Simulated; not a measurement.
Correlation energies from several functionals, in hartree. Species: Yb [Xe] 4f14 6s2; Og [Rn] 5f14 6d10 7s2 7p6. Calculated with a radial shooting solver on a logarithmic mesh with Libxc functionals: non-relativistic Kohn-Sham, exchange-only LDA, spin-polarised, spherical densities, point nucleus. Every spin shell is full or empty, so the densities are truly spherical. Functionals are evaluated on that one density, not self-consistently.

functional	Yb	Og
PW92	-7.1067	-12.883
Chachiyo	-7.0247	-12.758
LYP	-3.7346	-6.5797
P86	-4.6498	-8.7804
AM05	-6.6734	-12.232
revTPSS	-4.1643	-7.9026
SCAN	-4.1959	-7.9073
r2SCAN	-4.2147	-7.9113

Time and hardware: of two timed runs behind this, the shorter took 0.48 s of wall time and the longer 0.59 s, on one thread (processor not recorded).
